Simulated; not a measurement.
One change: `C=C=C(C)C` becomes `C=C=C(C)I`.

PBE0-D4/def2-TZVP geometries, multiplicity 1.

Elements past krypton have def2 core potentials.

```
                                          property  `C=C=C(C)C`
             HOMO energy (ωB97M-V/def2-TZVPP) / eV        -9.06
size of the dipole moment (ωB97M-V/def2-TZVPP) / D         0.60
             HOMO–LUMO gap (B3LYP/def2-TZVPP) / eV         7.02
              HOMO–LUMO gap (PBE0/def2-TZVPP) / eV         7.46
                 LUMO energy (PBE/def2-TZVPP) / eV        -0.44
             LUMO energy (ωB97M-V/def2-TZVPP) / eV         2.67
```

**Question.** What does the change do to each property? (Best estimate.)

**Answer.** The program gave:
```csv
property,`C=C=C(C)I`,shift
HOMO energy (ωB97M-V/def2-TZVPP) / eV,-8.94,0.12
size of the dipole moment (ωB97M-V/def2-TZVPP) / D,1.53,0.93
HOMO–LUMO gap (B3LYP/def2-TZVPP) / eV,5.03,-1.99
HOMO–LUMO gap (PBE0/def2-TZVPP) / eV,5.45,-2.01
LUMO energy (PBE/def2-TZVPP) / eV,-2.26,-1.82
LUMO energy (ωB97M-V/def2-TZVPP) / eV,0.61,-2.06
```

Dipoles are sizes alone; their direction can turn.

B3LYP here is the variant with VWN-RPA as its local correlation; programs differ in this.

Spin–orbit coupling is left out; it splits and shifts lone-pair levels of the heavy atoms by tenths of an eV.

Positive LUMOs are unbound, so they and the gaps depend on the basis.

Wall-clock times of runs on species here (10 to 13 atoms): PBE0-D4/def2-TZVPP single point (2 runs), 2.9 to 3 s each; B97M-V/def2-TZVPP single point, 9.5 s; wB97M-V/def2-TZVPP single point (2 runs), 12 s each; PBE0-D4/def2-TZVP relaxation (2 runs), 21 to 43 s each; PBE0-D4/def2-TZVP vibrational analysis, 2.8 min. They ran on 4 threads of Arm Neoverse V1. The hosts were shared, and the program was a development build.
